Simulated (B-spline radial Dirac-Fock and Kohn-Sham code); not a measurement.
## Scattering functions of Cd⁴²⁺

System: cadmium as Cd⁴²⁺, 1s2 2s2 2p2.

Input file task.json (cfg lists n, l and occupation; rrms is the nuclear radius in fm):

```json
{"items": [{
  "Z": 48,
  "q": 42,
  "cfg": [[1, 0, 2], [2, 0, 2], [2, 1, 2]],
  "A": 114,
  "rrms": 4.6087,
  "do": ["scatter"],
  "s": [0.0, 0.05, 0.06, 0.07, 0.09, 0.12, 0.15, 0.2, 0.25, 0.32, 0.41, 0.52, 0.67, 0.85, 1.09, 1.39, 1.77, 2.26, 2.88, 3.68, 4.69, 5.99, 7.64],
  "pz": [0, 0.1, 0.2, 0.3, 0.4, 0.5, 0.6, 0.8, 1.0, 1.2, 1.4, 1.6, 1.8, 2.0, 2.5, 3.0, 4.0, 5.0, 7.0, 10.0, 15.0, 20.0, 30.0, 40.0, 60.0, 100.0],
  "hv_scatter": [1000, 2000, 10000, 50000, 100000, 200000, 500000, 1000000]
}]}
```

Command: `python xray_run.py task.json out`

These are calculated numbers from a B-spline atomic structure program; the model is Dirac-Fock densities. f₀ is the Fourier transform of the spherical electron density, S the Waller-Hartree incoherent function, and s = sin θ/λ. The electron scattering factor follows from the Mott-Bethe formula f_e = 0.023934 Å⁻¹·(Z − f₀)/s².

| s (Å⁻¹) | f₀ | S | f_e (Å) |
| --- | --- | --- | --- |
| 0 | 6.000 | 0.000 | – |
| 0.05 | 5.999 | 0.002 | 402.103 |
| 0.06 | 5.998 | 0.003 | 279.242 |
| 0.07 | 5.998 | 0.004 | 205.160 |
| 0.09 | 5.996 | 0.006 | 124.114 |
| 0.12 | 5.993 | 0.011 | 69.819 |
| 0.15 | 5.989 | 0.017 | 44.689 |
| 0.2 | 5.980 | 0.029 | 25.143 |
| 0.25 | 5.969 | 0.046 | 16.095 |
| 0.32 | 5.949 | 0.075 | 9.828 |
| 0.41 | 5.917 | 0.122 | 5.992 |
| 0.52 | 5.868 | 0.194 | 3.729 |
| 0.67 | 5.783 | 0.317 | 2.251 |
| 0.85 | 5.657 | 0.497 | 1.403 |
| 1.09 | 5.451 | 0.782 | 0.857 |
| 1.39 | 5.146 | 1.189 | 0.531 |
| 1.77 | 4.707 | 1.739 | 0.331 |
| 2.26 | 4.108 | 2.426 | 0.206 |
| 2.88 | 3.383 | 3.155 | 0.129 |
| 3.68 | 2.616 | 3.815 | 0.080 |
| 4.69 | 1.972 | 4.311 | 0.050 |
| 5.99 | 1.534 | 4.688 | 0.031 |
| 7.64 | 1.264 | 5.033 | 0.019 |

f₀ starts at the number of electrons, 6, and has fallen to half at s ≈ 3.28 Å⁻¹. The sum of ⟨r²⟩ over the electrons is 0.06738 bohr². For an ion f_e diverges as s goes to zero, because of the net charge.
